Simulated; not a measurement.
Several starts with the same atoms were relaxed. C3H5Ga, drawn as C#C[CH2][GaH2]. Multiplicity 1 throughout.

Each start was first relaxed at a cheaper level, as named. Atoms are numbered as in the pre-relaxed start A:

```xyz
9

C     -0.6175     0.1672    -0.6750
C     -0.4676    -0.7012     0.2959
C     -0.2653    -1.5406     1.2824
Ga     0.7264     1.5740    -0.9329
H     -1.4928     0.0955    -1.3301
H     -0.6599    -1.3456     2.2817
H      0.2935    -2.4667     1.1325
H      0.5288     2.6107    -2.1059
H      1.9544     1.6068     0.0513
```
Charge 0, spin multiplicity 1.

The numbers are results of frozen-core MP2/def2-TZVP, restricted, not measurements.

|  | start | first stationary point | final structure | point group | ΔE (kcal/mol) |
|---|---|---|---|---|---|
| A | every atom displaced at random, sigma 0.10 A; pre-relaxed with PBE/def2-TZVP | minimum | lost C–Ga; formed C–Ga (bonds: 2 C–C, 1 C–Ga, 3 C–H, 2 Ga–H) | Cs | 13.8 |
| B | H5 moved onto C3; pre-relaxed with PBE/def2-TZVP | very flat minimum | lost C–H, C–Ga; formed C–Ga, C–H (bonds: 2 C–C, 1 C–Ga, 3 C–H, 2 Ga–H) | C1 | 3.4 |
| C | positions of C3 and Ga4 exchanged; pre-relaxed with PBE/def2-TZVP | very flat minimum | lost C–C, C–H, Ga–H, Ga–H; formed C–Ga, C–H, C–H, Ga–H (bonds: 1 C–C, 2 C–Ga, 4 C–H, 1 Ga–H) | C1 | 0.0 |

Bonds lost and formed are counted from the drawn structure; all these changes were already present after the PBE pre-relaxation, and MP2 only refined the geometries. ΔE is the electronic energy of the final structure above the lowest one found. Bonds are judged by distance (1.2 times the sum of covalent radii, 1.32 for bridging hydrogen, 1.5 where pieces are held stiffly; atoms across a flat four-ring of two O, N, S or halogen bridges, and doubly bridged s-block atoms, are not joined). An optimiser finds the nearest stationary point, so a lower structure may exist.
